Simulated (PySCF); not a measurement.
NICS in isomers of C5H3N3S.

NICS = −σ at a ghost point: NICS(0) at the centroid of the ring atoms, NICS(1) 1 Å to either side along the normal of their mean plane, zz for the tensor component along that normal. Level: GIAO PBE0/pcSseg-1 (PySCF, non-relativistic, gas phase) on the GFN2-xTB geometries, one conformer each. Atom numbers follow the mapped SMILES.

Question: Order these rings by mean NICS(1)zz, lowest (most negative) first (ppm).
A. ring C3–N4–S5–C6–N9 in `[CH:1]#[C:2][c:3]1[n:4][s:5][c:6]([N:7]=[CH2:8])[n:9]1`
B. ring C5–C6–N7–S8–N9 in `[N:1]#[C:2]/[CH:3]=[CH:4]/[c:5]1[cH:6][n:7][s:8][n:9]1`
C. ring C3–N4–C5–N8–S9 in `[CH2:1]=[CH:2][c:3]1[n:4][c:5]([C:6]#[N:7])[n:8][s:9]1`

Answer: B (-32.2), C (-27.6), A (-25.4).

```csv
SMILES,ring,NICS(0),NICS(1),NICS(1)zz,HOMA,rms pucker (Å),ring atoms with four or more neighbours
N#C/C=C/c1cnsn1,5-membered ring with 2 N and S; formal bonds all aromatic,-13.3,-12.8,-32.2,–,0.00,0
C=Cc1nc(C#N)ns1,5-membered ring with 2 N and S; formal bonds all aromatic,-13.0,-11.9,-27.6,–,0.00,0
C#Cc1nsc(N=C)n1,5-membered ring with 2 N and S; formal bonds all aromatic,-12.2,-10.7,-25.4,–,0.01,0
```

NICS(0) gives the same order. The isotropic NICS(1) gives the same order. NICS(1) and NICS(1)zz are means over the two faces.

Time and hardware: 3 timed runs behind this (PBE0/pcSseg-1 NMR shielding; inputs of 12 atoms) took 25 to 42 s of wall time each, on one thread of Arm Neoverse N1 or Arm Neoverse V1. The machines were shared, so the times are rough.
